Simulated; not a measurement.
**Worked example: Cd(CH3)Br + C4H10O → Cd(CH3)(OH) + C4H9Br**

Species: Cd(CH3)Br, singlet; C4H10O (1-butanol) `CCCCO`, singlet; Cd(CH3)(OH), singlet; C4H9Br (1-bromobutane) `CCCCBr`, singlet. The partners trade Br for OH: Cd–Br and C–OH bonds give way to Cd–OH and C–Br.

Shapes, held fixed at every level: PBE0-D4/def2-TZVP. Flexible molecules stand in one conformer, not always the lowest. Programs: an electronic-structure code. Electronic energies: no zero-point or thermal term.

At CCSD(T)/def2-TZVPP; 1 Eh = 2625.50 kJ/mol:

```
    species   energy (Eh)
  Cd(CH3)Br  -2780.158923
     C4H10O   -233.280457
Cd(CH3)(OH)   -283.134598
     C4H9Br  -2730.266627
```

Problem. Work out ΔE of the reaction at this level.

Solution. 
1. Products less reactants: (-283.134598) + (-2730.266627) − [(-2780.158923) + (-233.280457)] = 0.038155 Eh = +100.2 kJ/mol.

Other levels give +92.1 (MP2/def2-TZVPP) to +149.3 kJ/mol (HF/def2-TZVPP). No measured value is set beside it here. For atoms past krypton def2 sets carry core potentials with scalar relativity. Relativity is left out for Br. Outer-core shells of Br, Cd are correlated in most correlated rows, in sets that cover them unevenly.

Time and hardware: 27 timed runs behind this (inputs of 6 to 15 atoms) needed 0.55 s to 16 min of wall time each (median 5.5 s), on 2 to 4 threads of various AMD EPYC and Arm Neoverse processors (where recorded), plus one NVIDIA H100 GPU for 7 of the runs. Some hosts and some GPUs were shared, and the program was a development build.
